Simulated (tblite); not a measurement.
The geometries are computed with GFN2-xTB (gas phase). One conformer each, none proved a minimum here. Atom numbers follow the mapped SMILES.

Question: Rank these C–N bonds from shortest to longest.
A. N8–C9 in `[CH2:1]=[CH:2]/[CH:3]=[CH:4]\[C:5](=[CH2:6])/[CH:7]=[N:8]\[CH3:9]` with C1–C2–C3–C4 -177°, C3–C4–C5–C6 -163°, C4–C5–C7–N8 -130°
B. C5–N7 in `[CH2:1]=[CH:2][SiH2:3][CH2:4][C@@:5]([CH3:6])([NH2:7])[CH:8]=[CH2:9]` with C1–C2–Si3–C4 11°, C2–Si3–C4–C5 167°, Si3–C4–C5–C6 50°, C4–C5–N7–H 179° and 60°, C4–C5–C8–C9 -114°
C. C2–N3 in `[CH2:1]=[CH:2][N:3]([SiH3:4])[C@H:5]([CH3:6])[C:7](=[CH2:8])[CH3:9]` with C1–C2–N3–Si4 7°, C2–N3–C5–C6 70°, N3–C5–C7–C8 118°

Answer: C (1.380 Å), A (1.431 Å), B (1.460 Å).

- 1.380 Å: drawn single, vinylic carbon bearing nitrogen to silicon-bound nitrogen
- 1.431 Å: drawn single, imine nitrogen to N-methyl carbon
- 1.460 Å: drawn single, sp3 carbon bound to nitrogen to primary amine nitrogen

Question: Order these C–C–N angles, narrowest first.
A. C1–C2–N3 in `[CH2:1]=[CH:2][N:3]([SiH3:4])[C@H:5]([CH3:6])[C:7](=[CH2:8])[CH3:9]` with C1–C2–N3–Si4 7°, C2–N3–C5–C6 70°, N3–C5–C7–C8 118°
B. C5–C7–N8 in `[CH2:1]=[CH:2]/[CH:3]=[CH:4]\[C:5](=[CH2:6])/[CH:7]=[N:8]\[CH3:9]` with C1–C2–C3–C4 -177°, C3–C4–C5–C6 -163°, C4–C5–C7–N8 -130°
C. C6–C5–N7 in `[CH2:1]=[CH:2][SiH2:3][CH2:4][C@@:5]([CH3:6])([NH2:7])[CH:8]=[CH2:9]` with C1–C2–Si3–C4 11°, C2–Si3–C4–C5 167°, Si3–C4–C5–C6 50°, C4–C5–N7–H 179° and 60°, C4–C5–C8–C9 -114°

Answer: C (106.9°), A (126.4°), B (129.7°).

Run times: 3 timed runs behind this (GFN2-xTB geometry optimisation; inputs of 20 to 24 atoms) took 1.3 to 1.9 s of wall time each, on one thread of Arm Neoverse N1 or Arm Neoverse V1. The hosts were shared with other jobs.
